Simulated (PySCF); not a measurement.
A series of derivatives of [SiH3]O[SiH2][SiH3]

Parent skeleton `[SiH3:1][O:2][SiH2:3][SiH3:4]`; one hydrogen on atom 4 is replaced by X. Hydrogens on one atom are averaged.

[PySCF 2.14.0 with density-fitted response routines: NMR shieldings at PBE0/pcSseg-1/GIAO; PBE0-D3(BJ)/def2-SVP structure; rapidly exchanging positions averaged; no solvent; one conformer; non-relativistic]

Referencing at the same level of theory: 29Si (σ = 351.99 ppm) and 1H (σ = 31.27 ppm) against TMS; 17O (σ = 334.56 ppm) vs H2O.

Parent (X = H): Si1 -35.8, O2 -6.7, Si3 -20.2, Si4 -110.1, H(Si1) 4.95, H(Si3) 5.46, H(Si4) 3.56 ppm. Effects are Δδ = δ(X) − δ(H), positive for deshielding.

(1) Give Δδ (ppm) for X = iPr, nPr, COCF3.

(2) Which position responds most, and to which substituents?

Answers

(1) 
```tsv
X	SMILES	Si1	O2	Si3	Si4	H(Si1)	H(Si3)	H(Si4)
iPr	CC(C)[SiH2][SiH2]O[SiH3]	+1.5	-4.7	-0.5	+54.5	+0.01	-0.01	+0.21
nPr	CCC[SiH2][SiH2]O[SiH3]	-0.5	-2.0	+0.7	+38.5	-0.02	+0.02	+0.44
COCF3	O=C([SiH2][SiH2]O[SiH3])C(F)(F)F	+2.1	+4.0	-2.3	+29.5	+0.03	+0.00	+0.89
```

(2) Si4: from +29.5 ppm with COCF3 to +54.5 ppm with iPr.

Experimental scales use liquid or dissolved standards, which lie at an offset from isolated H2O (liquid H2O: subtract about 36 ppm).

Cost: 4 timed runs behind this (PBE0/pcSseg-1 NMR shielding; inputs of 12 to 21 atoms) needed 13 s to 2.5 min of wall time each, on one thread of Intel Xeon at 2.5 GHz (where recorded). Some hosts were shared with other jobs, which can slow a run.
